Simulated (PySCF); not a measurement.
Job file and geometry (Å, from GFN2-xTB) of an NMR shielding run on SMILES Br[SiH]1CC1, C₂H₅BrSi, GIAO PBE0/pcSseg-1 NMR shielding, non-relativistic, gas phase in PySCF 2.14.0, density-fitted response routines; density fitting, a coarse starting grid and PySCF grid level 2 are the driver's defaults:

```
$ OMP_NUM_THREADS=1 python probes_run.py task.json out

{"job": {"kind": "nmr", "xc": "PBE0", "basis": "pcSseg-1"}, "charge": 0, "multiplicity": 1}
Br     2.656002    -0.061838    -1.018735
Si     0.992418     0.014973     0.451041
C     -0.617568    -0.773965    -0.090083
C     -0.609950     0.773005    -0.153590
H      1.512314     0.070121     1.793271
H     -1.284193    -1.209535     0.640283
H     -0.687210    -1.284141    -1.041313
H     -1.273877     1.272542     0.537110
H     -0.674374     1.204831    -1.143162
```

**Question.** What does the program print?

**Answer.** 
```
coarse grid: 36464 points
cycle   1  E = -2942.0106331366  dE = -8.370e-01  |g| = 7.733e-01  |ddm| = 2.827e+00
cycle   2  E = -2941.9673823728  dE =  4.325e-02  |g| = 6.378e-01  |ddm| = 9.787e-01
cycle   3  E = -2942.0470901563  dE = -7.971e-02  |g| = 2.244e-01  |ddm| = 8.497e-01
cycle   4  E = -2942.0614323066  dE = -1.434e-02  |g| = 2.683e-02  |ddm| = 2.447e-01
cycle   5  E = -2942.0615280045  dE = -9.570e-05  |g| = 6.527e-03  |ddm| = 2.405e-02
cycle   6  E = -2942.0615401267  dE = -1.212e-05  |g| = 2.057e-03  |ddm| = 9.937e-03
cycle   7  E = -2942.0615410513  dE = -9.246e-07  |g| = 4.785e-04  |ddm| = 2.497e-03
final grid: 74280 points
cycle   8  E = -2942.0615336796  dE = -2.065e-08  |g| = 5.627e-04  |ddm| = 1.333e-03
cycle   9  E = -2942.0615336723  dE =  7.249e-09  |g| = 6.410e-04  |ddm| = 1.228e-03
cycle  10  E = -2942.0615337230  dE = -5.071e-08  |g| = 3.118e-05  |ddm| = 6.019e-04
cycle  11  E = -2942.0615337233  dE = -2.683e-10  |g| = 7.687e-06  |ddm| = 4.341e-05
converged SCF energy = -2942.0615337233

GIAO shielding tensors (ppm)
atom      isotropic    diamagn.    paramagn.     s11        s22        s33       span
  0 Br    2806.887    3124.433    -317.546   2483.710   2748.394   3188.557    704.847
  1 Si     419.038     878.627    -459.590    272.543    327.321    657.250    384.707
  2 C      184.543     254.016     -69.473    164.739    177.572    211.318     46.579
  3 C      184.523     254.016     -69.493    164.739    177.733    211.096     46.357
  4 H       27.104      28.050      -0.947     20.812     24.597     35.902     15.090
  5 H       30.873      30.651       0.221     25.295     26.940     40.383     15.088
  6 H       30.628      30.749      -0.121     25.764     27.881     38.240     12.476
  7 H       30.877      30.649       0.228     25.283     26.953     40.395     15.112
  8 H       30.623      30.745      -0.122     25.761     27.878     38.230     12.469
```

Relativistic effects, spin–orbit coupling among them, are left out; they matter for Br and for the light atoms bonded to it.

Size and cost of the density-fitted run: 124 basis functions, 21 s wall time on 1 thread of an Arm Neoverse N1, shared host; peak memory 0.59 GiB.
